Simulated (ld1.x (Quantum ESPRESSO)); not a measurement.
**LDA (PZ) TM dataset for Ra (Z = 88), scalar-relativistic all-electron reference.**

| Property | Result |
| --- | --- |
| Element | radium (Ra) |
| Generator | ld1.x (Quantum ESPRESSO) 7.5 |
| Type | norm-conserving Troullier–Martins (Kleinman–Bylander form) |
| Functional | LDA (PZ) |
| Relativity | scalar-relativistic |
| Frozen core | [Rn] |
| Valence charge | 2 |
| Reference configuration | 6d0 7s2 7p0 |
| Partial waves | 7p (bound, empty): rc 4.20 bohr; 6d (bound, empty): rc 4.20 bohr; 7s (bound): rc 4.20 bohr |
| Local potential | the s channel |
| Core correction | none |

Problem. Estimate the cutoffs (Ry, on a coarse ladder) from which the occupation-weighted sum of valence levels, in a spherical-Bessel basis at the reference potential, stays within 10 and 1 mRy of its value at 400 Ry.

Solution. 6 Ry and 6 Ry.

Problem. What does a ghost test show?

Solution. No extra level below or beside the all-electron valence levels (p, d, s, f tested).

Problem. Tests: 6d0 7s1 7p0; 6d0 7s1.5 7p0; 6d0 7s1 7p1; 6d0 7s0 7p1; 6d0.5 7s1.5 7p0; 6d0 7s0 7p2; 6d1 7s1 7p0. Which has the largest error in its energy relative to the reference configuration, and how large is it?

Solution. 6d0 7s0 7p1, with +228 meV (all-electron minus pseudo) on +8.83 eV.

Run time: the calculation behind this took 2.7 s of wall time on one thread (processor not recorded).
